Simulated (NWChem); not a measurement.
Molecule: BH$_{2}$OCl$_{2}$F; SMILES of its parts FB(Cl)Cl.O

```xyz
7

B      0.2230     0.0397     0.1830
F      1.1126     0.0326     1.2024
Cl    -0.6757     1.5758    -0.0458
Cl    -0.7559    -1.4971     0.0304
O      1.2441    -0.0979    -1.1475
H      1.1021    -1.0004    -1.4812
H      2.1541    -0.0462    -0.8132
```
Atoms are numbered in this order, from 1.

Program: NWChem. Pople sets run with spherical d functions. All runs use the structure optimised with PBE0/def2-SVP. Level B3LYP/6-31G*: single points from the atomic guess with DIIS by default; each run changes one setting, and all converged runs end within 0.3 mHa of each other. NWChem's automatic level shift, which a small gap switches on, acted in some of these runs.

Which setting needs the most SCF iterations, or fails (occupation smearing of 0.005 Ha; DIIS on 3 Fock matrices; defaults; core-Hamiltonian guess; no level shifting)?

core-Hamiltonian guess, with 28 against 9 for the defaults.
```json
[
 {"setting": "defaults", "SCF iterations": "9"},
 {"setting": "occupation smearing of 0.005 Ha", "SCF iterations": "9"},
 {"setting": "DIIS on 3 Fock matrices", "SCF iterations": "8"},
 {"setting": "no level shifting", "SCF iterations": "9"},
 {"setting": "core-Hamiltonian guess", "SCF iterations": "28"}
]
```
